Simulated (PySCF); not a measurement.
These compounds are isomers of formula C6H9FN2Si.

A. `F/C=C1\[C@H](C#N)CCN[SiH2]1`
B. `CN[Si@H](F)c1ccccn1`
C. SMILES C=C(n1cccc1)[Si@@H](N)F
D. SMILES Fc1cc([SiH3])n(C2CC2)n1
E. `N1(CC=C)N=C(F)C=C1[SiH3]`

Spectrum 1. 1H NMR (500 MHz, computed): δ 6.21 (m, 1H), 6.19 (m, 1H), 5.63 (m, 1H), 5.59 (m, 1H), 4.84 (d, 2H), 4.47 (s, 3H). 13C{1H} NMR (computed): δ 173.1 (C), 143.7 (CH), 135.9 (C), 126.3 (CH2), 108.1 (CH), 59.9 (CH2).

Spectrum 2. 1H NMR (500 MHz, computed): δ 6.76 (m, 1H), 5.49 (m, 1H), 4.83 (m, 1H), 4.27 (m, 1H), 3.94 (m, 1H), 3.13 (m, 1H), 1.89 (m, 1H), 1.76 (m, 1H), 0.29 (br s, 1H). 13C{1H} NMR (computed): δ 160.5 (CH), 123.5 (C), 113.8 (C), 42.4 (CH2), 35.9 (CH2), 25.6 (CH).

Spectrum 3. 1H NMR (500 MHz, computed): δ 5.97 (m, 1H), 4.53 (s, 3H), 3.20 (m, 1H), 1.54 (m, 2H), 0.92 (m, 2H). 13C{1H} NMR (computed): δ 173.3 (C), 134.9 (C), 105.3 (CH), 35.6 (CH), 10.5 (CH2).

Spectrum 4. 1H NMR (500 MHz, computed): δ 8.96 (d, 1H), 7.94 (m, 1H), 7.85 (m, 1H), 7.42 (m, 1H), 5.49 (m, 1H), 3.03 (s, 3H), 2.29 (br s, 1H). 13C{1H} NMR (computed): δ 167.4 (C), 154.9 (CH), 140.3 (CH), 135.7 (CH), 129.2 (CH), 29.7 (CH3).

Spectrum 5. 1H NMR (500 MHz, computed): δ 6.73 (m, 2H), 6.52 (m, 2H), 6.00 (m, 1H), 5.76 (m, 1H), 5.48 (m, 1H), 1.05 (br s, 2H). 13C{1H} NMR (computed): δ 150.1 (C), 121.0 (CH), 116.8 (CH), 116.6 (CH2).

PySCF 2.14.0 with density-fitted response routines calculation with geometry: GFN2-xTB and PBE0/pcSseg-1 with gauge-including orbitals; isolated molecule, relativity neglected, fast rotation and ring inversion assumed for equivalent nuclei, one computed conformer.

Shifts are taken against calculated references (same method and geometry level): 1H (σ = 31.72 ppm), 13C (σ = 186.93 ppm) vs TMS. Splittings of carbon signals by F and P are missing where no couplings were computed. Where no couplings were computed, multiplicities follow the n + 1 count of equivalent neighbours, and m marks all less simple cases (inequivalent or close neighbours, rings, F or P nearby). Shifts are as computed. Against solution values, carbons near 30 ppm lie about +3 ppm off and those near 130 ppm about +5 ppm. Of 1309 compounds with measured shifts, 239 miss one by over three times the rms of a fit or turn the order of signals round; such compounds aren't used in these exercises. OH and NH positions are gas-phase values without hydrogen bonding to other molecules.

**Question.** Which spectrum belongs to which compound?

**Answer.** 1–E, 2–A, 3–D, 4–B, 5–C.

- Spectrum 1 (E): 6 13C signals; δC 173.1 is an aromatic carbon bearing fluorine; δC 143.7 is an alkene CH.
- Spectrum 2 (A): 6 13C signals; δC 160.5 is an alkene CH; δC 123.5 is a nitrile carbon.
- Spectrum 3 (D): 5 13C signals; δC 173.3 is an aromatic carbon bearing fluorine; δC 35.6 is a three-membered-ring carbon.
- Spectrum 4 (B): 6 13C signals; δC 154.9 is an aromatic CH next to a ring nitrogen; δC 135.7 is an aromatic CH.
- Spectrum 5 (C): 4 13C signals; δC 150.1 is a fully substituted alkene carbon; δC 116.6 is a terminal =CH2 carbon.

Time and hardware: 5 timed runs behind this (PBE0/pcSseg-1 NMR shielding; inputs of 19 atoms) took 47 to 86 s of wall time each (median 55 s), on one thread of various Arm Neoverse processors. The hosts were shared, so the times are rough.
